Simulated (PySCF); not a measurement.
## Unknown compound

Molecular formula: C6H8ClFO. Simulated spectra:

¹H NMR (400 MHz, computed): δ 4.66 (m, 1H), 3.43 (m, 1H), 2.99 (m, 1H), 2.96 (m, 1H), 2.22 (m, 1H), 1.33 (d, 3H).

¹³C{¹H} NMR (computed): δ 188.0 (C), 93.6 (CH), 47.6 (CH), 45.1 (CH), 32.0 (CH2), 17.0 (CH3).

Theoretical values (PySCF 2.14): geometry: GFN2-xTB, σ from GIAO-PBE0/pcSseg-1. One conformer, relativity neglected, no solvent model, averaged over atoms made equivalent by symmetry, fast rotation or ring inversion.

Chemical shifts δ = σref − σ; TMS for ¹H and ¹³C, all at this level.

Choose the structure that fits.
A. C[C@H]1[C@@H](C(=O)Cl)C[C@@H]1F
B. CC(C)/C(F)=C\C(=O)Cl
C. CC(C)/C=C(/Cl)C(=O)F
D. F[C@@]12CC[C@@H](O1)[C@@H](Cl)C2
E. CC1(C)C[C@]1(F)C(=O)Cl

Results:

A. 

Rings plus π bonds: 2 (1 ring in the answer). 6 carbon signals for 6 carbons: no two carbons are equivalent. Carbon types of the structure: 1 × C, 3 × CH, 1 × CH2, 1 × CH3, which accounts for all hydrogens. δC 188.0: carbonyl carbon. δC 93.6: sp3 CH bonded to F; the inductive effect lowers its shielding. δC 17.0: methyl carbon; aliphatic region, no heteroatom directly attached. δH 4.66: hydrogen on an sp3 CH bonded to F; its carbon carries F, an electronegative neighbour. δH 1.33: hydrogen on a methyl carbon; far from electronegative atoms and π systems.

The others: CC(C)/C=C(/Cl)C(=O)F would give 5 carbon signals, not 6; F[C@@]12CC[C@@H](O1)[C@@H](Cl)C2 would give 8 signals for carbon-bound and other non-exchanging H, not 6; CC(C)/C(F)=C\C(=O)Cl would give 5 carbon signals, not 6; CC1(C)C[C@]1(F)C(=O)Cl would give 4 signals for carbon-bound and other non-exchanging H, not 6.

Carbons that carry Cl, above all several Cl atoms, come out too deshielded, partly because spin–orbit coupling is missing. Splittings by ¹⁹F in the carbon and heteronuclear signals aren't shown, as no couplings were computed. Shifts are as computed. Against solution values, carbons near 30 ppm lie about +3 ppm off and those near 130 ppm about +5 ppm; carbons on Cl a further +6 ppm. Of 1211 compounds with measured shifts, 218 miss one by over three times the rms of a fit or turn the order of signals round; such compounds aren't used in these exercises. No couplings were computed; multiplicities are counted from neighbouring protons, with m where these are inequivalent, close in shift, in a saturated or five-membered ring or joined by F or P, and br s for small geminal =CH2 splittings.

Cost: 5 timed runs behind this (PBE0/pcSseg-1 NMR shielding; inputs of 17 atoms) took 35 s to 4.5 min of wall time each (median 79 s), on one thread of various AMD EPYC, Arm Neoverse and Intel Xeon processors (where recorded). Some hosts were shared, so the times are rough.
